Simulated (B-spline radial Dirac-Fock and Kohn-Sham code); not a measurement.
## Binding energies of Rf⁴⁺ at several levels of theory

System: rutherfordium as Rf⁴⁺ in the configuration [Rn] 5f14 (predicted ground configuration).

The density-functional columns are spherical, spin-unpolarised Dirac-Kohn-Sham results without Breit or QED terms: −ε is minus the orbital energy of the initial state and ΔSCF the difference of two total energies. The reference in the last column comes from relaxed Dirac-Fock hole states (ΔSCF) with Breit and QED corrections and a finite nucleus. All numbers are from a radial atomic solver, in eV; a selection of levels is shown. The Kohn-Sham columns are given as differences from the reference. For the 1s level of heavy atoms much of the gap between ΔSCF and the reference is the Breit and QED part, -1144.5 eV here; for other levels the error of the functional can be larger.

```tsv
level	LDA −ε − DF	LDA ΔSCF − DF	PBE −ε − DF	PBE ΔSCF − DF	Dirac-Fock
K (1s)	+202.8	+1160.8	+313.8	+1276.3	156846.1
L1 (2s)	-179.5	+8.7	-159.7	+28.1	31023.4
L2 (2p1/2)	-75.6	+177.4	-64.9	+188.0	30019.2
L3 (2p3/2)	-158.2	+18.8	-155.2	+21.6	22917.9
M1 (3s)	-131.0	-74.6	-125.8	-69.5	8238.4
M2 (3p1/2)	-98.9	-36.7	-96.4	-34.3	7777.5
M3 (3p3/2)	-105.9	-55.9	-105.4	-55.6	6077.4
M4 (3d3/2)	-79.4	-18.3	-79.7	-18.7	5374.8
M5 (3d5/2)	-84.1	-26.8	-84.5	-27.3	5062.1
N1 (4s)	-79.7	-55.2	-77.5	-53.1	2315.6
N2 (4p1/2)	-66.5	-41.7	-65.6	-40.8	2098.8
N3 (4p3/2)	-65.0	-43.5	-64.4	-42.9	1625.6
N4 (4d3/2)	-48.7	-26.7	-48.8	-26.8	1288.5
N5 (4d5/2)	-48.4	-27.2	-48.5	-27.3	1206.5
N6 (4f5/2)	-26.5	-3.6	-27.1	-4.3	761.5
N7 (4f7/2)	-27.1	-4.6	-27.7	-5.2	738.9
O1 (5s)	-33.2	-20.3	-33.6	-20.7	592.5
O2 (5p1/2)	-27.0	-14.3	-27.7	-15.0	499.5
O3 (5p3/2)	-29.8	-18.3	-29.8	-18.2	375.2
O4 (5d3/2)	-19.9	-8.8	-20.1	-9.0	238.4
O5 (5d5/2)	-20.0	-9.1	-20.0	-9.2	219.9
O6 (5f5/2)	-6.4	+3.1	-6.7	+2.8	64.12
O7 (5f7/2)	-6.5	+2.9	-6.8	+2.6	61.22
P1 (6s)	-11.3	-2.8	-11.8	-3.2	127.0
P2 (6p1/2)	-6.8	+1.3	-7.3	+0.8	95.22
P3 (6p3/2)	-5.6	+1.6	-6.0	+1.1	72.73
```

Values without a named source are computed, but for edge energies of neutral atoms, which are taken from tables.
